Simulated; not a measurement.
Reactions of `C=CCCS`.

Calculated with an electronic-structure code (gas phase, PBE0-D4/def2-TZVP geometries, no zero-point term in ΔE). CCSD(T)/CBS adds triple-zeta CCSD(T) − MP2 to the extrapolated MP2 energy (def2 sets, frozen cores). This one scheme is used for every species, atoms too. DFT in def2-TZVPP. No spin–orbit coupling; open shells (•) take unrestricted orbitals. Spin–orbit coupling would lower the free atoms: a little for C, S. Each species was taken in one conformer, which may not be the lowest. Close contacts that the SMILES don't draw, and that count in the energies: S···Al 2.54 Å in `[AlH2][O]CS`.

```
                                        reaction  ωB97X-V (kJ/mol)
`C=CCCS` + `[OH][AlH2]` → `[AlH2][O]CS` + `C=CC`                21
         `C=CCCS` + `C#CCO` → `C#CCOC=C` + `CCS`                10
           `C=CCCS` + `C#CO` → `C#COCCS` + `C=C`                34
                 `C=CCCS` + H–F → `C=CCCF` + H₂S                17
                 `C=CCCS` + BH₃ → `BC=C` + `CCS`               -61
             `C=CCCS` + `C=N` → `C=NCS` + `C=CC`                 9
                   `C=CCCS` + H₂ → `C=CCC` + H₂S               -72
                     `C=CCCS` → 4 C• + 8 H• + S•              5076
          `C=CCCS` + `C=CS` → `C=CCSC=C` + CH₃SH                -1
                           `C=CCCS` → `C=CC(C)S`                -7
```

Give the CCSD(T)/CBS values in the same order. (Best estimate.)

The program gave: 30, 18, 38, 33, -62, 13, -70, 5067, -2, -9 kJ/mol.

Largest T1 diagnostic: 0.013, for `C#CO`.

Wall-clock times of runs on species here (2 to 14 atoms): PBE0-D4/def2-TZVPP single point (23 runs), 0.05 to 4.5 s each on 2 to 4 threads, plus one NVIDIA H100 GPU for one of the runs; PBE0-D4/def2-TZVP vibrational analysis (19 runs), 0.15 s to 3.9 min each on 2 to 4 threads. They ran on various AMD EPYC, Arm Neoverse and Intel Xeon processors (where recorded). Some hosts and some GPUs were shared, so the times are rough. The program was a development build.
